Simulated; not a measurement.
Results of a calculation; reference values are marked as such.
All-electron atom: Rh V in [Ar] 3d10 4s1.75 4p6 4d5 5d0.25 (fractional occupations, a model configuration). Level of theory: scalar-relativistic Kohn-Sham, SCAN, spin-unpolarised, spherical densities, finite nucleus; meta-GGA in the generalised Kohn-Sham scheme; Fermi nuclear charge, rms radius 4.4945 fm (a radial shooting solver on a logarithmic mesh with Libxc functionals).

Unscreened Slater integrals over Kohn-Sham orbitals (eV).

integral     value
F0(5d,5d)   7.0218
F2(5d,5d)   3.8169
F4(5d,5d)   2.6182
F0(5d,4d)   8.9166
F2(5d,4d)   2.1753
F4(5d,4d)   1.0029
G0(5d,4d)  0.57525
G2(5d,4d)  0.70300
G4(5d,4d)  0.57348
F0(5d,4p)   9.1262
F2(5d,4p)   1.8581
G1(5d,4p)  0.91276
G3(5d,4p)  0.67316
F0(5d,4s)   9.2043
G2(5d,4s)  0.85903
F0(4d,4d)   19.065
F2(4d,4d)   9.7154
F4(4d,4d)   6.4264
F0(4d,4p)   20.871
F2(4d,4p)   10.537
G1(4d,4p)   13.301
G3(4d,4p)   8.2008
F0(4d,4s)   21.505
G2(4d,4s)   9.8947
F0(4p,4p)   23.335
F2(4p,4p)   12.336
F0(4p,4s)   24.247
G1(4p,4s)   16.546
F0(4s,4s)   25.295

Derived for the open shells (J is the average intra-shell exchange parameter used in DFT+U). 4d: Racah B = F2/49 - 5 F4/441 = 0.1254 eV, C = 35 F4/441 = 0.5100 eV, C/B = 4.07, F4/F2 = 0.661, J = (F2 + F4)/14 = 1.153 eV. 5d: Racah B = F2/49 - 5 F4/441 = 0.04821 eV, C = 35 F4/441 = 0.2078 eV, C/B = 4.31, F4/F2 = 0.686, J = (F2 + F4)/14 = 0.4596 eV.

The calculation behind this needed 0.1 s of wall time on one thread (processor not recorded).
